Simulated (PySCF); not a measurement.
Work out the structure from these simulated measurements.

Formula: C8H8N2.

| Property | Result |
| --- | --- |
| 1H NMR | chemical shifts (computed TMS as zero) by class: 8.14 (1 H), 7.91 (1 H), 7.87 (1 H), 7.51 (1 H), 7.26 (1 H), 2.48 (3 H) ppm [GIAO PBE0/pcSseg-1] |
| 13C NMR | chemical shifts (computed TMS as zero) by class: 148.5 (1 C), 141.4 (1 C), 129.8 (1 C), 127.5 (1 C), 126.4 (1 C), 125.2 (1 C), 113.5 (1 C), 21.4 (1 C) ppm [GIAO PBE0/pcSseg-1] |
| NMR, other nuclei | isotropic shieldings of nuclei other than C and H, by class: -18 (1 N), 35 (1 N) ppm [GIAO PBE0/pcSseg-1] |
| Rotational structure | rotational constants A, B, C: 3.595, 1.100, 0.847 GHz [GFN2-xTB] |
| Dipole | 3.76 D [PBE0/pcSseg-1] |

The electronic properties come from PySCF, for the isolated species, density fitting. Levels stand in brackets. Isolated species at its GFN2-xTB geometry, gas phase. NMR values are class means; diastereotopic atoms form classes of their own.

Q: What is the compound? Reason from the data.

A: Numbering: `[CH3:1][c:2]1[cH:3][cH:4][c:5]2[n:6][cH:7][cH:8][n:9]2[cH:10]1`. Its formula, C8H8N2, gives 6 degrees of unsaturation: 2 rings and 4 π bonds in the structure found (Kekulé form). 8 carbons fall into 8 classes; from least to most shielded: ring-fusion aromatic carbon [C5] (148.5 ppm), aromatic CH next to a ring nitrogen [C7] (141.4 ppm), aromatic CH carbon [C3] (129.8 ppm), substituted aromatic carbon [C2] (127.5 ppm), aromatic CH next to a ring nitrogen [C10] (126.4 ppm), aromatic CH carbon [C4] (125.2 ppm), aromatic CH next to a ring nitrogen [C8] (113.5 ppm), benzylic-type carbon [C1] (21.4 ppm). Hydrogen classes from least to most shielded: 1 H on an aromatic CH next to a ring nitrogen, C10 (8.14 ppm), 1 H on an aromatic CH carbon, C4 (7.91 ppm), 1 H on an aromatic CH next to a ring nitrogen, C7 (7.87 ppm), 1 H on an aromatic CH next to a ring nitrogen, C8 (7.51 ppm), 1 H on an aromatic CH carbon, C3 (7.26 ppm), 3 H on a benzylic-type carbon, C1 (2.48 ppm, a mean of values up to 0.6 ppm apart in this geometry). The other shieldings belong to: -18 ppm, pyridine-type nitrogen [N6]; 35 ppm, pyrrole-type nitrogen [N9]. The optimised geometry has point group Cs and is an asymmetric top. Structure: `Cc1ccc2nccn2c1`. Computed isomers that give other values at the same levels: `Cc1ccc2cn[nH]c2c1` (13C chemical shifts (computed TMS as zero) by class: 145.2 (1 C), 141.3 (1 C), 137.4 (1 C), 127.2 (1 C), 127.1 (1 C), 125.9 (1 C), 112.3 (1 C), 24.9 (1 C) ppm); `[H]/N=C(/C=C)c1ccccn1` (13C chemical shifts (computed TMS as zero) by class: 170.8 (1 C), 155.1 (1 C), 154.9 (1 C), 142.7 (1 C), 137.4 (1 C), 132.4 (1 C), 129.4 (1 C), 124.0 (1 C) ppm); `C#Cc1ccnn1CC=C` (13C chemical shifts (computed TMS as zero) by class: 144.0 (1 C), 142.1 (1 C), 127.6 (1 C), 124.8 (1 C), 120.3 (1 C), 96.4 (1 C), 78.1 (1 C), 57.5 (1 C) ppm). The assignments are read from this structure; whether some other isomer fits the data as well wasn't checked.

Cost: 4 timed runs behind this (PBE0/pcSseg-1 NMR shielding; inputs of 18 atoms) took 35 s to 1.8 min of wall time each, on one thread of Arm Neoverse V1 (where recorded). Some hosts were shared with other jobs.
